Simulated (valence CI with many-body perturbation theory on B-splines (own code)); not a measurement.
## A CI+MBPT run for Ds⁷⁶⁺

Computed by valence CI with perturbative core correlation (CI+MBPT): six valence electrons over a frozen Dirac-Fock core [Ar] 3d10, radial functions for each j: 9 s, 9 p, 8 d, 6 f, 3 g, 1 h, with the one-electron correlation potential Σ1 (screened to all orders), the two-electron term Σ2, the three-electron term Σ3, Breit, model QED; selected single and double excitations, second order for the rest, scaled by the run's own slope (own B-spline code, finite nucleus).

Command, and the settings that its task file holds:

```sh
python run_cv.py task.json out
```

```
atom Ds  Z=110  mass_number=282  rms_radius_fm=6.0522
core [Ar] 3d10
valence 4s2 4p4
avg = 1
basis = M
breit = 1
cap = 60000
capref = 1200
cscale = 1
de = 0.0
dress = 0
eps = 2e-08
extrap = 1
h = 0.27
hh = 1
l2 = 3
lcore = 6
maxit = 60
n2 = 5
natural = 1
nlev = 35
nno = [5, 5, 5, 4, 2, 1]
nroot = 26
nsp = [4, 4, 3, 2, 1, 0]
pt2 = 1
qed = 1
rpa = 1
s1 = 1
s2 = 1
s3 = 1
screen = 1
tol = 2e-05
whole = 1
```

It took 19 min on 1 thread of Intel(R) Xeon(R) Processor @ 2.30GHz (shared host).

Log. The first blocks belong to the next ion, which gives the ionisation energy. Fields: 2J, parity (1 odd), roots, reference size, generating configurations, candidates as configurations/state functions, variational space P, stored matrix elements, Davidson steps; e2 is the range of second-order energies in hartree. The first line gives the box (bohr), its intervals, the orbitals and the steps of their self-consistent field. Window is the range of levels sought, series limit the energy at which the first omitted orbital would enter, core excitation an estimate of the first excitation out of the core, left out the lowest levels not solved, and shifts from estimates the range by which levels moved from their first estimate, all in cm⁻¹.

```
rmax 1.9 intervals 55 orbitals 63 references ['4s2 4p4', '4s2 4p3 4d', '4s 4p5', '4s2 4p3 4f', '4s2 4p2 4d2'] scf 4 t 2.9
2J=3 par=1 roots 2 ref 38 generators 2 cand 6155/25893 P 1628/6000 nnz 5.2e+06 it 5
2J=3 par=1 roots 2 ref 38 generators 9 cand 19753/199744 P 3814/16834 nnz 3.5e+07 it 5
   second order: generators 15 cand 30259/360720 e2 -0.00010 -0.00006
reference levels 532, estimated 133, window 9042956 1/cm; series limit 30961804, core excitation 31429635
2J=4 par=0 roots 8 ref 56 generators 12 cand 41201/705788 P 2338/11982 nnz 9e+06 it 5
2J=4 par=0 roots 8 ref 56 generators 29 cand 78662/2290655 P 8153/59991 nnz 1.5e+08 it 6
   second order: generators 55 cand 98964/3120896 e2 -0.00522 -0.00080
2J=0 par=0 roots 4 ref 19 generators 9 cand 33674/158822 P 4880/11991 nnz 7e+06 it 5
2J=0 par=0 roots 4 ref 19 generators 20 cand 59938/414948 P 11827/37269 nnz 5.9e+07 it 5
   second order: generators 38 cand 73413/616590 e2 -0.00035 -0.00004
2J=4 par=1 roots 9 ref 62 generators 13 cand 47245/1014970 P 2008/12000 nnz 1e+07 it 8
2J=4 par=1 roots 9 ref 62 generators 26 cand 74165/2061813 P 7260/59990 nnz 1.7e+08 it 10
   second order: generators 57 cand 106249/3805729 e2 -0.00499 -0.00213
2J=0 par=1 roots 3 ref 18 generators 6 cand 27444/168344 P 4128/11998 nnz 9.2e+06 it 5
2J=0 par=1 roots 3 ref 18 generators 16 cand 51049/413853 P 10209/35379 nnz 6.9e+07 it 6
   second order: generators 33 cand 76136/736899 e2 -0.00027 -0.00007
2J=2 par=1 roots 7 ref 47 generators 10 cand 38815/460568 P 2336/11999 nnz 1.1e+07 it 5
2J=2 par=1 roots 7 ref 47 generators 23 cand 59046/979964 P 8590/59998 nnz 1.9e+08 it 7
   second order: generators 46 cand 90715/2072066 e2 -0.00139 -0.00058
2J=6 par=1 roots 7 ref 65 generators 11 cand 41124/986726 P 2003/11978 nnz 1e+07 it 8
2J=6 par=1 roots 7 ref 65 generators 25 cand 73310/2452215 P 6827/59994 nnz 1.7e+08 it 9
   second order: generators 46 cand 95633/4145302 e2 -0.00456 -0.00183
2J=8 par=1 roots 5 ref 56 generators 9 cand 37208/904441 P 2035/11998 nnz 9.5e+06 it 5
2J=8 par=1 roots 5 ref 56 generators 18 cand 61319/2044038 P 6839/59979 nnz 1.8e+08 it 6
   second order: generators 43 cand 92917/4174820 e2 -0.00335 -0.00215
2J=6 par=0 roots 4 ref 45 generators 7 cand 33336/657434 P 1757/11998 nnz 1.1e+07 it 5
2J=6 par=0 roots 4 ref 45 generators 18 cand 64684/2300832 P 6214/59996 nnz 2e+08 it 6
   second order: generators 38 cand 86687/3225987 e2 -0.00370 -0.00200
2J=8 par=0 roots 5 ref 35 generators 8 cand 35339/660699 P 2155/11992 nnz 9.4e+06 it 5
2J=8 par=0 roots 5 ref 35 generators 18 cand 62093/2173259 P 7140/59984 nnz 1.8e+08 it 7
   second order: generators 41 cand 90101/3213236 e2 -0.00369 -0.00154
2J=2 par=0 roots 4 ref 37 generators 8 cand 34504/445011 P 2300/11998 nnz 9.7e+06 it 5
2J=2 par=0 roots 4 ref 37 generators 19 cand 61906/1208389 P 8145/60000 nnz 2e+08 it 6
   second order: generators 38 cand 86095/1783840 e2 -0.00144 -0.00038
2J=10 par=0 roots 2 ref 15 generators 5 cand 25664/541556 P 1686/11998 nnz 1.4e+07 it 5
2J=10 par=0 roots 2 ref 15 generators 11 cand 44008/1341340 P 5140/52468 nnz 2.3e+08 it 6
   second order: generators 22 cand 64786/2227277 e2 -0.00152 -0.00075
2J=10 par=1 roots 2 ref 39 generators 5 cand 27100/537549 P 1921/11996 nnz 1.2e+07 it 5
2J=10 par=1 roots 2 ref 39 generators 11 cand 48648/1437729 P 6059/57048 nnz 2.6e+08 it 6
   second order: generators 29 cand 78161/3358852 e2 -0.00117 -0.00058
left out: unestimated 12427177, estimated 10072372, shifts from estimates -148 to 156
operators 4.6
```

The Davidson iterations converged.

The last digits are not significant, and no measured levels were compared; by estimate large intervals hold to a few tenths of a per cent, small ones and those within an open d or f shell to about a per cent. Among the levels kept, up to 900 cm⁻¹ of a level comes from second order outside the variational space, and about a tenth of that is noise between levels of different J, which matters for small intervals.

```
Valence energy                            : -1560.429 hartree
Ionisation energy                         : 6188.6 eV (NIST: 6190 ± 110 eV (theoretical))
Reference configurations for the orbitals : 4s2 4p4, 4s2 4p3 4d, 4s 4p5, 4s2 4p3 4f, 4s2 4p2 4d2
Radial orbitals                           : 63
Box radius                                : 1.939 bohr
Largest variational space                 : 60000
Lowest levels                             : (4s^2 4p1/2^2 4p3/2^2) J=2 0.00, (4s^2 4p1/2^2 4p3/2^2) J=0 15.62, (4s^2 4p1/2^2 4p3/2 4d3/2) J=2 290.59, (4s^2 4p1/2^2 4p3/2 4d3/2) J=0 296.04, (4s^2 4p1/2^2 4p3/2 4d3/2) J=1 297.75, (4s^2 4p1/2^2 4p3/2 4d3/2) J=3 298.01, (4s^2 4p1/2^2 4p3/2 4d5/2) J=4 447.02, (4s^2 4p1/2^2 4p3/2 4d5/2) J=2 455.91, (4s^2 4p1/2^2 4p3/2 4d5/2) J=3 472.84, (4s^2 4p1/2^2 4p3/2 4d5/2) J=1 480.00, (4s^2 4p1/2^2 4d3/2^2) J=2 587.02, (4s^2 4p1/2^2 4d3/2^2) J=0 603.85, (4s^2 4p1/2^2 4d3/2 4d5/2) J=3 748.91, (4s^2 4p1/2^2 4d3/2 4d5/2) J=4 751.72 eV
```

Levels are named by their leading jj configuration (3d3/2^4 stands for four electrons in 3d with j = 3/2), which in mixed levels can hold well under half, so a name can repeat and another be missing.
